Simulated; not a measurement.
One start relaxed at several levels (unnamed code in def2-TZVP; correlated levels with the program's default frozen cores; PBE unrestricted, r2SCAN unrestricted, B3LYP (VWN5) unrestricted, PBE0 unrestricted, CCSD(T) restricted): CH3N, multiplicity 1.

```xyz
5

C     -0.0653    -0.0215     0.0063
N      1.3750    -0.1174     0.0304
H     -0.4967    -0.7502    -0.6958
H     -0.4809    -0.1321     1.0026
H     -0.3321     1.0212    -0.3434
```
Charge 0, spin multiplicity 1.

CCSD(T) started from a stationary point reached with PBE0/def2-TZVP. Bonds are judged by distance (1.2 times the sum of covalent radii, 1.32 for bridging hydrogen, 1.5 where pieces are held stiffly; atoms across a flat four-ring of two O, N, S or halogen bridges, and doubly bridged s-block atoms, are not joined).

The multiplicity alone is fixed; the levels may sit in different spatial states.

| level | first stationary point | lowering from it (kcal/mol) | final structure | point group | C–N bonds (Å) | C–H bonds (Å) | N–H bonds (Å) | lowest mode (cm⁻¹) | rough cost (core-s, shared machine) |
|---|---|---|---|---|---|---|---|---|---|
| PBE | minimum | 0.0 | same bonds | C3v | 1.395 | 1.112 to 1.114 | - | 419 | 60 |
| r2SCAN | minimum | 0.0 | same bonds | C3v | 1.397 | 1.102 to 1.104 | - | 686 | 100 |
| B3LYP (VWN5) | minimum | 0.0 | same bonds | C3v | 1.401 | 1.102 to 1.104 | - | 398 | 60 |
| PBE0 | minimum | 0.0 | same bonds | C3v | 1.396 | 1.101 to 1.103 | - | 401 | 60 |
| CCSD(T) | minimum | 0.0 | … | … | … | … | … | … | 200 (from a pre-relaxed start) |

Task: Estimate the withheld CCSD(T) entries.

Result: 
- CCSD(T), final structure: C=N
- CCSD(T), point group: Cs
- CCSD(T), C–N bonds (Å): 1.277
- CCSD(T), C–H bonds (Å): 1.091 to 1.095
- CCSD(T), N–H bonds (Å): 1.025
- CCSD(T), lowest mode (cm⁻¹): 1075

PBE: At this level the state lies 11.0 kcal/mol above the end found at multiplicity 3.
PBE, B3LYP (VWN5): With <S²> = 1.00, this M_S = 0 solution mixes singlet and triplet and is not a pure singlet.
r2SCAN: At this level the state lies 10.9 kcal/mol above the end found at multiplicity 3.
r2SCAN, PBE0: With <S²> = 1.01, this M_S = 0 solution mixes singlet and triplet and is not a pure singlet.
B3LYP (VWN5): At this level the state lies 11.6 kcal/mol above the end found at multiplicity 3.
PBE0: At this level the state lies 12.4 kcal/mol above the end found at multiplicity 3.
CCSD(T): No other multiplicity that converged ends lower.
CCSD(T): The log notes that the restricted HF determinant, a minimum among restricted ones, is lowered by spin polarisation, as is common in HF with low-lying triplets, stretched bonds or diradicals.
